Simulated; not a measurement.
Reactions of `[CH3][Ge]([SH])([Cl])[Cl]`.

Calculated with an electronic-structure code (gas phase, PBE0-D4/def2-TZVP geometries, no zero-point term in ΔE). CCSD(T)/CBS is the MP2 limit (def2-TZVPP, def2-QZVPP) plus CCSD(T) − MP2 in def2-TZVPP, frozen cores. This one scheme is used for every species. DFT in def2-TZVPP. B3LYP here is the variant with VWN-RPA as its local correlation; programs differ in this. For Ge outer-core shells are correlated without core-valence functions, which leaves a few kJ/mol of doubt a bond. Scalar relativity is left out up to krypton. Each species was taken in one conformer, which may not be the lowest.

| reaction | ωB97M-V (kJ/mol) | CCSD/CBS(def2) (kJ/mol) | B3LYP-D4 (kJ/mol) | HF/CBS(def2) (kJ/mol) | CCSD(T)/CBS(def2) (kJ/mol) |
| --- | --- | --- | --- | --- | --- |
| `[CH3][Ge]([SH])([Cl])[Cl]` + H₂S → `[SH][Ge]([SH])([Cl])[Cl]` + CH₄ | -48 | -44 | -54 | -44 | -46 |
| `[CH3][Ge]([SH])([Cl])[Cl]` + NH₃ → `[CH3][Ge]([NH2])([Cl])[Cl]` + H₂S | 37 | 34 | 40 | 27 | 37 |
| `[CH3][Ge]([SH])([Cl])[Cl]` + H–F → `[F][Ge]([SH])([Cl])[Cl]` + CH₄ | -62 | -53 | -65 | -80 | -51 |
| `[CH3][Ge]([SH])([Cl])[Cl]` + `CC1NB1N` → `[CH3][Ge]([NH2])([Cl])[Cl]` + `CC1NB1S` | 65 | 61 | 68 | 67 | 59 |

Largest T1 diagnostic: 0.013, for `CC1NB1S`.

Wall times of runs on species here (2 to 12 atoms): PBE0-D4/def2-TZVPP single point (10 runs), 0.15 to 6 s each; CCSD(T)/def2-TZVPP single point (10 runs), 0.25 s to 4.8 min each. They ran on 2 to 4 threads of various AMD EPYC, Arm Neoverse and Intel Xeon processors (where recorded). Some hosts were shared with other jobs. The program was a development build.
